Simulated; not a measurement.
Reaction (ligand exchange at the Al–N bond): `[CH3][Al]([NH2])[OH]` + `[GaH2][SeH]` → `[CH3][Al]([OH])[Se][GaH2]` + NH₃

Gas-phase electronic energies from the program, PBE0-D4/def2-TZVP geometries. CBS: MP2 limit from def2 TZ/QZ plus the TZ coupled-cluster correction, frozen cores. This one scheme is used for every species. Functionals use def2-TZVPP. For Ga, Se outer-core shells are correlated without core-valence functions, which leaves a few kJ/mol of doubt a bond. Scalar relativity is left out up to krypton. Each species was taken in one conformer, which may not be the lowest. Close contacts that the SMILES don't draw, and that count in the energies: Ga···O 2.10 Å in `[CH3][Al]([OH])[Se][GaH2]`.

`[CH3][Al]([NH2])[OH]`:

```xyz
10

C     0.692    1.239    0.851
Al   -0.290   -0.242    0.071
N     0.118   -0.894   -1.524
O    -1.575   -0.909    0.963
H     1.075    0.976    1.842
H     0.045    2.110    0.986
H     1.540    1.547    0.235
H     0.867   -0.543   -2.098
H    -0.347   -1.653   -1.994
H    -2.124   -1.631    0.668
```

`[GaH2][SeH]`:

Cartesian coordinates in Å:
```
Ga 0.286 0.341 -0.572
Se -0.807 0.140 1.467
H 0.770 -0.959 -1.285
H 0.458 1.802 -1.090
H -0.707 -1.325 1.481
```

`[CH3][Al]([OH])[Se][GaH2]`:

```xyz
11

C     2.094    0.672   -0.828
Al    0.281    0.530   -0.166
O    -0.385   -1.044    0.262
Se   -1.486    1.845    0.305
Ga   -2.295   -0.403    0.867
H     2.234    0.069   -1.729
H     2.813    0.320   -0.083
H     2.345    1.707   -1.073
H    -0.034   -1.934    0.246
H    -3.249   -1.038   -0.202
H    -2.318   -0.723    2.401
```

NH₃:

Z-matrix (Å, degrees):
```
N
H 1 1.013
H 1 1.013 2 107.1
H 1 1.013 2 107.1 3 -114.5
```

| species | B2PLYP energy (Eh) |
| --- | --- |
| `[CH3][Al]([NH2])[OH]` | -414.07306 |
| `[GaH2][SeH]` | -4327.48537 |
| `[CH3][Al]([OH])[Se][GaH2]` | -4685.04451 |
| NH₃ | -56.53655 |

Work out ΔE.

ΔE = (-4685.04451) + (-56.53655) − (-414.07306) − (-4327.48537) = -0.02263 Eh = -14.2 kcal/mol. CCSD(T)/CBS gives -17.2 kcal/mol.

What do rigid-rotor, harmonic-oscillator terms from PBE0-D4/def2-TZVP frequencies (298.15 K, 1 bar) make of the CCSD(T)/CBS value? (Estimate.)

The program gave: ΔZPE = +2.4 kcal/mol, ΔH = -14.4 kcal/mol, ΔS = -33 J/(mol·K), ΔG = -12.0 kcal/mol. Modes under 50 cm⁻¹ make the entropy rough.

Largest T1 diagnostic among the species: 0.012.

From BLYP to BHLYP (50 % exact exchange), in def2-TZVPP and without D4, ΔE moves by −4.3 kcal/mol. The D4 term adds −2.6 kcal/mol with B3LYP and −1.4 kcal/mol with PBE0; it sums over pairs of atoms, weighted by their polarisabilities, and B3LYP, whose exchange is more repulsive, gets the larger term.

B3LYP here is the variant with VWN-RPA as its local correlation; programs differ in this.

Wall times of runs on species here (4 to 11 atoms): PBE0-D4/def2-TZVPP single point (4 runs), 0.46 to 7 s each on 2 threads, plus one NVIDIA H100 GPU for one of the runs; CCSD(T)/def2-TZVPP single point (4 runs), 1.6 to 60 s each on 2 threads, plus one NVIDIA H100 GPU for one of the runs; PBE0-D4/def2-TZVP relaxation (4 runs), 2.4 to 46 s each on 2 threads, plus one NVIDIA H100 GPU for one of the runs; PBE0-D4/def2-TZVP vibrational analysis (4 runs), 7.5 s to 3.2 min each on 2 threads, plus one NVIDIA H100 GPU for one of the runs. The processor was AMD EPYC 7R13 (where recorded). Some hosts and some GPUs were shared, and the program was a development build.
